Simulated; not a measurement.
A barrier at the coupled-cluster level

Start structure (Si$_{2}$NH$_{9}$O$_{2}$F$_{2}$, closed shell), relaxed at PBE0-D4/def2-TZVP:

Si1  (-0.616, 0.737, -0.635)
Si2  (1.172, -0.621, -1.331)
F3  (-1.340, 0.708, -2.114)
F4  (-1.841, -0.025, 0.125)
O5  (-0.542, 2.385, -0.491)
H6  (0.252, -0.127, 1.661)
N7  (0.194, 0.816, 1.269)
H8  (-0.122, -2.779, 1.317)
O9  (-0.476, -1.970, 1.693)
H10  (2.288, -0.670, -0.338)
H11  (0.700, -2.024, -1.514)
H12  (1.739, -0.156, -2.625)
H13  (-0.887, 2.821, -1.273)
H14  (1.113, 1.245, 1.266)
H15  (-0.412, 1.382, 1.855)
H16  (-1.223, -1.722, 1.135)
(Å)

The step: Si₂H₄OF₂ ([OH][Si]([F])([F])[SiH3]) + H₂O + NH₃ → SiNH₃OF₂ ([NH2][Si]([OH])([F])[F]) + SiH₄ + H₂O; bonds formed: Si2–H8, H6–O9; dative contacts that become bonds: Si1–N7; bonds broken: Si1–Si2, H6–N7, H8–O9. Computed with an electronic-structure code (basis: def2-TZVPP and def2-QZVPP); correlated methods freeze the cores. Extrapolation: Hartree–Fock as exp(−7.88 √X), correlation as X^−2.97. Energies below are by CCSD(T) at an estimated basis limit (MP2 extrapolated from triple and quadruple zeta, plus CCSD(T) − MP2 in triple zeta).

(1) What are the electronic barrier and the energy of the step, from the start structure to the end structure? (Judge from chemistry; the value comes from the calculation.)

The T1 diagnostic stays at or below 0.013.

## Answers

(1) By the calculation: Barrier 2.381 eV; step energy -0.482 eV (downhill); reverse barrier, their difference, 2.863 eV. Barrier and step energy count from the start structure, the reverse barrier from the end structure.

The saddle point: One imaginary mode of 1334i cm⁻¹.
| pair | start (Å) | saddle (Å) | end (Å) |
| --- | --- | --- | --- |
| Si1–N7 | 2.07 | 1.83 | 1.69 |
| Si2–H8 | 3.65 | 1.82 | 1.48 |
| H6–O9 | 1.98 | 1.10 | 0.97 |
| Si1–Si2 | 2.35 | 2.67 | 4.06 |
| H6–N7 | 1.02 | 1.44 | 2.12 |
| H8–O9 | 0.96 | 1.29 | 3.36 |

Zero-point energy (harmonic, PBE0-D4): ZPE is 3.007 eV at the start and 2.810 eV at the saddle, so the barrier goes from 2.381 to 2.184 eV.

Labels in which every atom is bracketed show which atoms are joined, not bond orders.

For scale, one of the runs: CCSD(T)/def2-TZVPP, 365 basis functions, launched by `dft run in.yaml --threads 5 --pin off --events-out ev --progress --plain --max-ram 66560MiB --backend cuda --devices 0, --max-vram 37GiB`. The run took 45 s on 5 CPU threads of an AMD EPYC 7R13 and a share of one NVIDIA H100 (shared host), with 0.86 GiB of host memory at its peak.
